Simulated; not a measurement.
Results of a calculation; reference values are marked as such.
Ds XLVI, 65 electrons, occupied as [Kr] 4d10 4f14 5s2 5p3 (not the ground configuration).

Level of theory: Dirac Kohn-Sham, PBE, spin-unpolarised, spherical densities, finite nucleus; open shells fill j = l - 1/2 first; Fermi nuclear charge, rms radius 6.05 fm (estimated from 0.836 A^(1/3) + 0.57 fm) (a radial shooting solver on a logarithmic mesh with Libxc functionals).

Energy parts (hartree):
total: -43964.4244
kinetic: 61914.7725
electron-nucleus: -116647.4091
Hartree: 11374.0450
exchange-correlation: -605.8327

Orbitals (lengths in bohr, moments of r in powers of bohr; <r^-3> diverges for s and p1/2; r(90%) holds 90 % of the orbital's charge):
1s1/2: occ. 2; eigenvalue (hartree) -6758.698; r(90%) 0.0193; <1/r> 177.5
2s1/2: occ. 2; eigenvalue (hartree) -1410.844; r(90%) 0.0673; <1/r> 47.27
2p1/2: occ. 2; eigenvalue (hartree) -1375.805; r(90%) 0.0569; <1/r> 47.82
2p3/2: occ. 4; eigenvalue (hartree) -1016.027; r(90%) 0.0742; <1/r> 28.14; <r^-3> 69140
3s1/2: occ. 2; eigenvalue (hartree) -420.5178; r(90%) 0.164; <1/r> 16.68
3p1/2: occ. 2; eigenvalue (hartree) -403.4030; r(90%) 0.156; <1/r> 16.71
3p3/2: occ. 4; eigenvalue (hartree) -316.3995; r(90%) 0.188; <1/r> 11.47; <r^-3> 18740
3d3/2: occ. 4; eigenvalue (hartree) -289.5219; r(90%) 0.166; <1/r> 11.37; <r^-3> 3394
3d5/2: occ. 6; eigenvalue (hartree) -274.2580; r(90%) 0.174; <1/r> 10.56; <r^-3> 2295
4s1/2: occ. 2; eigenvalue (hartree) -160.2374; r(90%) 0.336; <1/r> 7.182
4p1/2: occ. 2; eigenvalue (hartree) -151.8982; r(90%) 0.333; <1/r> 7.113
4p3/2: occ. 4; eigenvalue (hartree) -126.6403; r(90%) 0.389; <1/r> 5.332; <r^-3> 5626
4d3/2: occ. 4; eigenvalue (hartree) -113.6331; r(90%) 0.384; <1/r> 5.176; <r^-3> 1002
4d5/2: occ. 6; eigenvalue (hartree) -109.3874; r(90%) 0.398; <1/r> 4.890; <r^-3> 655.9
4f5/2: occ. 6; eigenvalue (hartree) -92.48041; r(90%) 0.376; <1/r> 4.692; <r^-3> 180.5
4f7/2: occ. 8; eigenvalue (hartree) -91.20291; r(90%) 0.382; <1/r> 4.585; <r^-3> 164.4
5s1/2: occ. 2; eigenvalue (hartree) -79.72117; r(90%) 0.612; <1/r> 3.581
5p1/2: occ. 2; eigenvalue (hartree) -75.84151; r(90%) 0.620; <1/r> 3.510
5p3/2: occ. 1; eigenvalue (hartree) -66.98099; r(90%) 0.698; <1/r> 2.858; <r^-3> 2066

The highest occupied level is 5p3/2 at -1822.6 eV. The density falls to 0.001 e/bohr^3 at r = 1.08 bohr.

Cost: the calculation behind this took 0.16 s of wall time on one thread (processor not recorded).
